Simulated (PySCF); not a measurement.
(E)-1,1-difluorobut-2-ene (C₄H₆F₂), SMILES C/C=C/C(F)F. Heavy atoms are numbered as in [CH3:1]/[CH:2]=[CH:3]/[CH:4]([F:5])[F:6]. Hydrogens are named by the atom that carries them.

Geometry: PBE0-D3(BJ)/def2-SVP. Other conformers were not sampled.

The numbers are results of PySCF with r2SCAN/def2-TZVP, not measurements.

ESP charges are fitted to the potential on shells at 1.4 to 2.0 van der Waals radii. Atomic charges (e), one atom of each kind:

```tsv
atom	Mulliken	ESP fit	meta-Löwdin	Löwdin	IAO
C1 (CH3)	-0.29	-0.55	-0.34	-0.29	-0.43
C2 (CH)	-0.08	0.17	-0.08	-0.17	-0.11
C3 (CH)	-0.22	-0.40	-0.18	-0.18	-0.22
C4 (CH)	…	0.30	0.46	-0.47	0.46
F5	…	-0.20	-0.29	0.16	-0.30
H on C1	…	0.17	0.13	0.13	0.16
H on C2	0.13	0.10	0.13	0.15	0.16
H on C3	…	0.19	0.12	0.15	0.15
H on C4	0.05	0.08	0.11	0.12	0.14
```

**Question.** Some entries are withheld; supply them. (An estimate is asked for; the answer gives what the named calculation found.)

**Answer.** 
- C4 (CH), Mulliken: 0.36
- F5, Mulliken: -0.21
- H on C1, Mulliken: 0.12
- H on C3, Mulliken: 0.12

Computed Mayer and Wiberg (Löwdin basis) orders of the bonds:
| bond | Mayer | Wiberg |
|---|---|---|
| C1–C2 | 0.96 | 1.33 |
| C2–C3 | 1.92 | 2.02 |
| C3–C4 | 1.00 | 1.22 |
| C4–F5 | 1.05 | 1.72 |
| C4–F6 | 1.05 | 1.72 |
